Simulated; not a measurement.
Gas-phase electronic energies from the program, PBE0-D4/def2-TZVP geometries. CBS: MP2 limit from def2 TZ/QZ plus the TZ coupled-cluster correction, frozen cores. This one scheme is used for every species. DFT in def2-TZVPP. One conformer a species, not always the lowest.

Consider the formal exchange of groups at the Si–F bond: `F[Si](F)(Cl)Cl` + `CCCCOC` → `CO[Si](F)(Cl)Cl` + `CCCCF`.

`F[Si](F)(Cl)Cl`:

Z-matrix (Å, degrees):
```
Si
F 1 1.571
Cl 1 2.007 2 109.3
Cl 1 2.007 2 109.3 3 122.7
F 1 1.571 2 107.7 3 -118.7
```

`CCCCOC`:

Z-matrix (Å, degrees):
```
C
C 1 1.519
H 1 1.093 2 111.1
H 1 1.092 2 111.6 3 -120.2
H 1 1.093 2 111.1 3 119.6
C 2 1.520 1 112.7 3 -59.8
H 2 1.096 1 109.5 3 178.2
H 2 1.096 1 109.5 3 62.2
C 6 1.509 2 112.6 1 179.9
H 6 1.095 2 110.0 1 58.5
H 6 1.095 2 110.0 1 -58.6
O 9 1.404 6 109.3 2 179.9
H 9 1.103 6 110.3 2 58.8
H 9 1.103 6 110.3 2 -59.0
C 12 1.398 9 112.5 6 179.9
H 15 1.090 12 107.7 9 180.0
H 15 1.100 12 111.6 9 60.5
H 15 1.100 12 111.6 9 -60.6
```

`CO[Si](F)(Cl)Cl`:

Cartesian coordinates in Å:
```
C -0.725 0.831 0.915
O -0.193 -0.439 0.580
Si 0.574 -0.830 -0.773
F -0.393 -0.743 -2.020
Cl 1.224 -2.726 -0.598
Cl 2.113 0.436 -1.149
H -1.089 0.775 1.940
H -1.556 1.091 0.254
H 0.044 1.606 0.851
```

`CCCCF`:

Cartesian coordinates in Å:
```
C -0.979 1.272 1.104
C -0.709 0.283 -0.016
C 0.688 -0.312 0.053
C 0.987 -1.281 -1.062
F 0.951 -0.633 -2.288
H -0.880 0.798 2.085
H -0.275 2.107 1.069
H -1.988 1.686 1.036
H -0.840 0.773 -0.985
H -1.446 -0.528 0.019
H 1.438 0.487 0.036
H 0.823 -0.845 1.002
H 0.246 -2.087 -1.098
H 1.983 -1.720 -0.954
```

Question: Is it downhill or uphill in electronic energy at CCSD(T)/CBS, and by how much? (Estimate.)

Answer: Computed: Uphill: ΔE = +9.5 kcal/mol.

Question: What do these levels give: LDA (SPW92), PBE-D4, r2SCAN-D4, B97M-V, HF/def2-TZVPP, SCS-MP2/def2-TZVPP? (An estimate is asked.)

Answer: Computed: LDA (SPW92) 9.6, PBE-D4 8.6, r2SCAN-D4 9.0, B97M-V 9.6, HF/def2-TZVPP 7.8, SCS-MP2/def2-TZVPP 9.6 kcal/mol.

Largest T1 diagnostic among the species: 0.010.

Leaving LDA and LC-ωPBE aside and taking each functional with its dispersion term where it has one, the values, not all of them listed here, spread over 2.0 kcal/mol, from BLYP-D4 to B97M-V. In def2-TZVPP, CCSD(T) changes the Hartree–Fock value by +1.8 kcal/mol (the triples alone add +0.1 kcal/mol) and MP2 changes it by +2.4 kcal/mol. At CCSD(T), def2-SVP lies −1.1 kcal/mol from the extrapolated value and def2-TZVPP +0.0 kcal/mol.

Wall-clock times of runs on species here (5 to 18 atoms): BLYP-D4/def2-TZVPP single point (4 runs), 1.4 to 4.4 s each on 2 to 4 threads, plus one NVIDIA H100 GPU for one of the runs; CCSD(T)/def2-SVP single point (4 runs), 2.8 to 10 s each on 2 to 4 threads, plus one NVIDIA H100 GPU for one of the runs; B97M-V/def2-TZVPP single point (4 runs), 4.8 to 12 s each on 2 to 4 threads, plus one NVIDIA H100 GPU for one of the runs; PBE0-D4/def2-TZVP vibrational analysis (3 runs), 19 s to 3.5 min each on 2 to 4 threads, plus one NVIDIA H100 GPU for one of the runs. They ran on AMD EPYC 7R13 or Arm Neoverse V1 (where recorded). Some hosts and some GPUs were shared with other jobs. The program was a development build.
